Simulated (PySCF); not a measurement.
Method: PBE-D3(BJ)/def2-TZVP // BP86-D3(BJ)/def2-SVP run with PySCF. Gas-phase values, no solvent. One relaxed conformer stands for a flexible species; it need not be the lowest. 

Reference species: [Mo(OH)6] (neutral, multiplicity 1).

```json
{
  "HOMO": "-7.16 eV",
  "mean_distance_from_the_central_atom_to_its_bonded_neighbours": "1.927 Å"
}
```

Changed species: [Mo(OH)2(CH3)4] (4 of 6 OH replaced by CH3; the reference has 0 of 6 OH replaced by CH3).

Problem. Predict the effect on the HOMO and mean distance from the central atom to its bonded neighbours.

Solution. the HOMO rises by 1.09 eV, to -6.07 eV; the mean distance from the central atom to its bonded neighbours goes up by 0.159 Å, to 2.086 Å.
